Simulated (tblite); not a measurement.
Compound: C4H6ClO2Si (doublet state).
Atom-mapped SMILES: `[H]/[C:1]=[CH:2]\[C@@H:3]1[CH2:4][O:5][Si@H:6]([Cl:7])[O:8]1` (hydrogens: H9 on C1; H10 on C2; H11 on C3; H12, H13 on C4; H14 on Si6)
Bond orders are those of one Lewis drawing.

Computed with GFN2-xTB (tblite), gas phase: L-BFGS steps from a force-field or distance-geometry start until the largest atomic force falls under 0.01 eV/Å.

Step 56: E = -708.7683 eV
```
atom  x, y, z in Å  |  force x, y, z in eV/Å
C1      2.8408    0.3344    0.1360   -0.010   0.029  -0.016
C2      1.6182    0.6031   -0.1660   -0.027  -0.015  -0.005
C3      0.3793   -0.0671    0.4348    0.006   0.013   0.035
C4     -0.2595   -1.0539   -0.5833    0.039   0.023   0.018
O5     -1.6003   -0.7065   -0.7720    0.010   0.021   0.008
Si6    -2.0690    0.5246    0.1973    0.030   0.007   0.020
Cl7    -2.8825    2.0490   -0.7703   -0.008   0.020  -0.060
O8     -0.5807    0.8938    0.7618    0.025   0.015   0.016
H9      3.4034   -0.3012    0.7777   -0.012  -0.003   0.004
H10     1.3624    1.3534   -0.9053   -0.027  -0.015   0.016
H11     0.6609   -0.5941    1.3520    0.012  -0.018   0.009
H12     0.2549   -1.0022   -1.5459   -0.001  -0.022  -0.048
H13    -0.2031   -2.0749   -0.1998   -0.019  -0.039  -0.026
H14    -2.9255    0.0410    1.2605   -0.018  -0.017   0.028
```

Step 57: E = -708.7684 eV
```
atom  x, y, z in Å  |  force x, y, z in eV/Å
C1      2.8378    0.3512    0.1272   -0.049   0.033  -0.024
C2      1.6112    0.6062   -0.1720   -0.029  -0.011   0.008
C3      0.3807   -0.0746    0.4380    0.015   0.018   0.061
C4     -0.2590   -1.0621   -0.5786   -0.023   0.015  -0.031
O5     -1.5897   -0.6835   -0.8012    0.099   0.011   0.030
Si6    -2.0672    0.5276    0.1912    0.077  -0.014   0.028
Cl7    -2.8640    2.0787   -0.7482   -0.002   0.001  -0.057
O8     -0.5823    0.8787    0.7807    0.020  -0.023  -0.012
H9      3.4058   -0.2779    0.7705   -0.006  -0.003   0.006
H10     1.3443    1.3513   -0.9132   -0.023  -0.027   0.027
H11     0.6744   -0.6047    1.3501    0.017  -0.004  -0.004
H12     0.2801   -1.0370   -1.5329   -0.080  -0.045   0.054
H13    -0.2390   -2.0797   -0.1737   -0.011   0.055  -0.084
H14    -2.9339    0.0251    1.2398   -0.003  -0.005   0.000
```

Step 58: E = -708.7691 eV
```
atom  x, y, z in Å  |  force x, y, z in eV/Å
C1      2.8390    0.3430    0.1316   -0.020   0.026  -0.018
C2      1.6143    0.6042   -0.1691   -0.024  -0.004   0.005
C3      0.3801   -0.0706    0.4369    0.015   0.009   0.044
C4     -0.2581   -1.0578   -0.5809   -0.005   0.028  -0.009
O5     -1.5936   -0.6947   -0.7849    0.020   0.015   0.002
Si6    -2.0679    0.5267    0.1949    0.049  -0.006   0.027
Cl7    -2.8735    2.0631   -0.7613   -0.002   0.005  -0.053
O8     -0.5811    0.8869    0.7713    0.027  -0.006   0.008
H9      3.4033   -0.2900    0.7742   -0.007  -0.003   0.005
H10     1.3528    1.3521   -0.9087   -0.027  -0.017   0.015
H11     0.6677   -0.5997    1.3513    0.013  -0.008   0.005
H12     0.2666   -1.0194   -1.5405   -0.028  -0.028   0.005
H13    -0.2209   -2.0774   -0.1885   -0.007  -0.006  -0.041
H14    -2.9295    0.0331    1.2513   -0.004  -0.006   0.005
```

Problem. Estimate the geometry and energy of step 59. (The exact step hangs on the optimiser's Hessian estimate; all steps are aligned on step 58, rigid shifts and turns removed.)

Solution. E = -708.7696 eV, largest force 0.049 eV/Å
```
atom  x, y, z in Å  |  force x, y, z in eV/Å
C1      2.8377    0.3456    0.1307   -0.003   0.019  -0.013
C2      1.6123    0.6035   -0.1693   -0.013   0.007   0.009
C3      0.3802   -0.0721    0.4386    0.016   0.004   0.030
C4     -0.2580   -1.0585   -0.5802   -0.010   0.029  -0.004
O5     -1.5913   -0.6914   -0.7878   -0.009   0.017  -0.005
Si6    -2.0672    0.5272    0.1945    0.043   0.001   0.024
Cl7    -2.8703    2.0661   -0.7613    0.003  -0.006  -0.045
O8     -0.5811    0.8845    0.7743    0.027  -0.003   0.015
H9      3.4052   -0.2856    0.7725   -0.011  -0.001   0.003
H10     1.3498    1.3511   -0.9086   -0.034  -0.013   0.008
H11     0.6700   -0.6014    1.3519    0.010  -0.012   0.009
H12     0.2680   -1.0236   -1.5387   -0.015  -0.019  -0.005
H13    -0.2259   -2.0779   -0.1883   -0.001  -0.020  -0.024
H14    -2.9301    0.0320    1.2495   -0.002  -0.003  -0.002
```

The energy changes by -0.0005 eV. The first-order estimate −F·Δx gives -0.0006 eV and the mean of the old and new forces, exact on a quadratic surface, -0.0005 eV. The step makes an angle of 71° with the force vector and moves no atom by more than 0.005 Å.

The cost below is that of the whole relaxation. The run took 0.63 s of wall time on an Arm Neoverse V2 with one thread, no GPU, shared host with 96 logical CPUs at a one-minute load of 47.
